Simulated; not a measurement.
All-electron atom: the curium ion Cm3+ in [Rn] 5f7. All-electron calculation, non-relativistic Kohn-Sham, r2SCAN, spin-polarised, spherical densities, point nucleus; open shells are filled with parallel spins first (spin-orbit coupling, left out, can overturn this in heavy ions); meta-GGA in the generalised Kohn-Sham scheme; relativity is left out, which matters for an element this heavy. Program: a radial shooting solver on a logarithmic mesh with Libxc functionals.

Unscreened Slater integrals over Kohn-Sham orbitals (hartree). They are taken over the spin-up orbitals.

\begin{tabular}{lr}
integral & value \\ \hline
F0(5f,5f) & 0.82956 \\
F2(5f,5f) & 0.41764 \\
F4(5f,5f) & 0.27439 \\
F6(5f,5f) & 0.20206 \\
F0(5f,6p) & 0.60751 \\
F2(5f,6p) & 0.25095 \\
G2(5f,6p) & 0.13793 \\
G4(5f,6p) & 0.10635 \\
F0(5f,6s) & 0.65418 \\
G3(5f,6s) & 0.15032 \\
F0(5f,5d) & 0.94163 \\
F2(5f,5d) & 0.46366 \\
F4(5f,5d) & 0.30374 \\
G1(5f,5d) & 0.56410 \\
G3(5f,5d) & 0.35084 \\
G5(5f,5d) & 0.25113 \\
F0(6p,6p) & 0.52357 \\
F2(6p,6p) & 0.28848 \\
F0(6p,6s) & 0.54831 \\
G1(6p,6s) & 0.37930 \\
F0(6p,5d) & 0.64136 \\
F2(6p,5d) & 0.20318 \\
G1(6p,5d) & 0.051712 \\
G3(6p,5d) & 0.051898 \\
F0(6s,6s) & 0.57821 \\
F0(6s,5d) & 0.69736 \\
G2(6s,5d) & 0.073009 \\
F0(5d,5d) & 1.1131 \\
F2(5d,5d) & 0.59211 \\
F4(5d,5d) & 0.40461 \\
\end{tabular}

Derived for the open shells (J is the average intra-shell exchange parameter used in DFT+U). 5f: F4/F2 = 0.657, F6/F2 = 0.484, J = (286 F2 + 195 F4 + 250 F6)/6435 = 0.03473 hartree.

Timing: the calculation behind this took 0.43 s of wall time on one thread (processor not recorded).
